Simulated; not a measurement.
`[NH2][AlH][CH2]Cl` + HCl → `Cl[CH2][AlH][Cl]` + NH₃ at 298.15 K and 1 bar (ligand exchange at the Al–N bond).

Gas-phase electronic energies from the program, PBE0-D4/def2-TZVP geometries. CCSD(T)/CBS is the MP2 limit (def2-TZVPP, def2-QZVPP) plus CCSD(T) − MP2 in def2-TZVPP, frozen cores. This one scheme is used for every species. One conformer a species, not always the lowest. Close contacts that the SMILES don't draw, and that count in the energies: Cl···Al 2.70 Å in `[NH2][AlH][CH2]Cl`; Al···Cl 2.46 Å in `Cl[CH2][AlH][Cl]`.

```
            species  CCSD(T)/CBS energy (Eh)  H − E (kJ/mol)  S (J/(mol·K))
`[NH2][AlH][CH2]Cl`               -797.59469           178.0          337.6
                HCl               -460.38127            26.6          186.8
 `Cl[CH2][AlH][Cl]`              -1201.49759           112.9          329.7
                NH₃                -56.50880           100.5          192.4
```

H − E and S are ideal-gas, rigid-rotor, harmonic terms from PBE0-D4/def2-TZVP, for one conformer and one mirror image of each species. 1 Eh = 2625.50 kJ/mol, R = 8.31446 J/(mol·K).

By hand: ΔE, ΔH, ΔS and ΔG.

ΔE = (-1201.49759) + (-56.50880) − (-797.59469) − (-460.38127) = -0.03043 Eh = -79.9 kJ/mol. Δ(H − E) = 112.9 + 100.5 − 178.0 − 26.6 = 8.8, so ΔH = -71.1 kJ/mol. ΔS = 329.7 + 192.4 − 337.6 − 186.8 = -2.3 J/(mol·K). ΔG = -71.1 − 298.15 × (-2.3)/1000 = -70.4 kJ/mol.

By hand: the equilibrium constant, and the temperature at which ΔG would vanish if ΔH and ΔS stayed fixed.

log₁₀ K = −ΔG/(RT ln 10) = 12.3. ΔG = 0 at ΔH/ΔS = 30913 K, far beyond where these terms or the molecules hold.

The number of gas molecules stays the same, so ΔS is small and ΔH decides. A doubt of 5 kJ/mol in ΔE shifts log₁₀ K by 0.9 here. Other conformers and mirror images would add mixing entropy, several J/(mol·K) or more a flexible species. These are equilibria of isolated gas molecules and say nothing of rates. Largest T1 diagnostic: 0.010 (customary marks: 0.02 for closed shells, 0.045 for open ones).

Wall-clock times of runs on species here (2 to 9 atoms): PBE0-D4/def2-TZVPP single point (4 runs), 0.2 to 3.9 s each; CCSD(T)/def2-QZVPP single point (2 runs), 0.95 to 10 s each; PBE0-D4/def2-TZVP relaxation (4 runs), 0.65 to 28 s each; MP2/def2-QZVPP single point (2 runs), 20 to 23 s each; CCSD(T)/def2-TZVPP single point (4 runs), 0.25 to 86 s each; PBE0-D4/def2-TZVP vibrational analysis (4 runs), 1.5 s to 2.6 min each. They ran on 2 threads of AMD EPYC 7R13 or Arm Neoverse V1 (where recorded). Some hosts were shared with other jobs. The program was a development build.
